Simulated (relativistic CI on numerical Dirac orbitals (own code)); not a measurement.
## Electric-dipole lines of Fr LXXXV

Method of calculation: Dirac-Coulomb-Breit CI, separate exchange-only KLI orbitals for each configuration, QED by a radiative potential, unscaled Slater integrals (own radial code, finite nucleus).

Configuration list (outside the closed core 1s2): 2s, 2p, 3s, 3p, 3d, 4s, 4p, 4d, 4f, 5s, 5p, 5d, 5f, 5g. Levels of other configurations are missing.

```csv
λ vac (Å),Lower,Upper,A (s⁻¹),log gf,S velocity/length
0.5614,2p ²P°1/2 [2],4d ²D3/2 [12],1.19e+15,-0.65,0.99
0.6526,2p ²P°3/2 [3],4d ²D5/2 [14],1.08e+15,-0.38,1.00
0.7135,2s ²S1/2 [1],3p ²P°3/2 [6],9.13e+14,-0.55,1.00
0.7237,2p ²P°1/2 [2],3d ²D3/2 [7],3.31e+15,0.02,1.00
0.7549,2s ²S1/2 [1],3p ²P°1/2 [5],1.60e+15,-0.56,1.00
0.8738,2p ²P°3/2 [3],3d ²D5/2 [8],3.33e+15,0.36,1.00
0.8895,2p ²P°3/2 [3],3d ²D3/2 [7],5.49e+14,-0.58,1.00
1.6949,3p ²P°3/2 [6],5d ²D5/2 [20],1.81e+14,-0.33,1.00
1.6976,3d ²D3/2 [7],5f ²F°5/2 [21],2.40e+14,-0.21,1.00
1.7514,3d ²D5/2 [8],5f ²F°7/2 [23],2.38e+14,-0.06,1.00
2.0947,3p ²P°1/2 [5],4d ²D3/2 [12],2.81e+14,-0.13,1.00
2.2206,3s ²S1/2 [4],4p ²P°1/2 [10],2.06e+14,-0.52,1.00
2.4446,3p ²P°3/2 [6],4d ²D5/2 [14],3.63e+14,0.29,1.00
2.4502,3d ²D3/2 [7],4f ²F°5/2 [13],7.04e+14,0.58,1.00
2.5509,3d ²D5/2 [8],4f ²F°7/2 [15],7.16e+14,0.75,1.00
2.7340,3p ²P°3/2 [6],4s ²S1/2 [9],1.52e+14,-0.47,1.00
3.5938,2s ²S1/2 [1],2p ²P°3/2 [3],4.55e+13,-0.45,1.02
4.5944,4p ²P°1/2 [10],5d ²D3/2 [19],5.00e+13,-0.20,0.99
5.2651,4p ²P°3/2 [11],5d ²D5/2 [20],7.45e+13,0.27,1.00
5.2764,4d ²D3/2 [12],5f ²F°5/2 [21],1.28e+14,0.51,1.00
5.4633,4d ²D5/2 [14],5f ²F°7/2 [23],1.35e+14,0.68,1.00
5.4634,4f ²F°5/2 [13],5g ²G7/2 [22],2.19e+14,0.89,1.00
5.5502,4f ²F°7/2 [15],5g ²G9/2 [24],2.22e+14,1.01,1.00
5.9538,4p ²P°3/2 [11],5s ²S1/2 [16],5.06e+13,-0.27,1.00
12.137,3s ²S1/2 [4],3p ²P°3/2 [6],7.29e+12,-0.19,1.01
12.843,3p ²P°1/2 [5],3d ²D3/2 [7],4.13e+12,-0.39,1.00
29.151,4s ²S1/2 [9],4p ²P°3/2 [11],1.79e+12,-0.04,1.01
30.734,4p ²P°1/2 [10],4d ²D3/2 [12],1.29e+12,-0.14,1.01
57.621,5s ²S1/2 [16],5p ²P°3/2 [18],5.88e+11,0.07,1.02
60.645,5p ²P°1/2 [17],5d ²D3/2 [19],4.61e+11,0.01,1.02
```

Terms are leading LS components. Brackets give the number of a level in order of energy, since labels repeat. The list gives strong lines, with weight on those to low levels. Levels whose partners in the same complex of configurations lie outside the list can be far off, and so can their lines. Rates are taken at the computed energies, electric ones in the length gauge. A velocity-to-length ratio far from 1 marks an uncertain rate.

At this charge energies of transitions that change n are usually good to better than 1 %, and those within a shell (Δn = 0) to a few per cent.

Time and hardware: the run behind this took 1.3 s on one thread (processor not recorded).
